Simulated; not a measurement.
The numbers below are computed, except where a source is named.
All-electron atom: Fm V in [Hg] 5f10 6p5 7p1 (not the ground configuration). Code: a radial shooting solver on a logarithmic mesh with Libxc functionals. Model: scalar-relativistic Kohn-Sham, PBE, spin-polarised, spherical densities, finite nucleus; open shells are filled with parallel spins first (spin-orbit coupling, left out, can overturn this in heavy ions); Fermi nuclear charge, rms radius 5.89 fm (estimated from 0.836 A^(1/3) + 0.57 fm).

Normalised radial functions P(r) = r R(r), r in bohr:

r	5f down
0.002419	0.0000
0.003305	0.0000
0.004515	0.0000
0.006168	0.0000
0.008495	0.0001
0.0116	0.0004
0.01585	0.0013
0.02183	0.0038
0.02983	0.0105
0.04075	0.0277
0.05612	0.0693
0.07666	0.1524
0.1047	0.2923
0.1431	0.4666
0.197	0.5759
0.2692	0.4496
0.3678	0.0062
0.5065	-0.6143
0.6919	-1.0280
0.9452	-1.0371
1.302	-0.7459
1.778	-0.4034
2.429	-0.1564
3.319	-0.0394
4.571	-0.0049
6.244	-0.0003
8.531	0.0000

5f down: eigenvalue -56.124 eV, 1 radial node at r = 0.369 bohr, <r> = 1.01 bohr, 90 % of the charge inside 1.58 bohr.

Timing: the calculation behind this took 0.49 s (wall time) on one thread (processor not recorded).
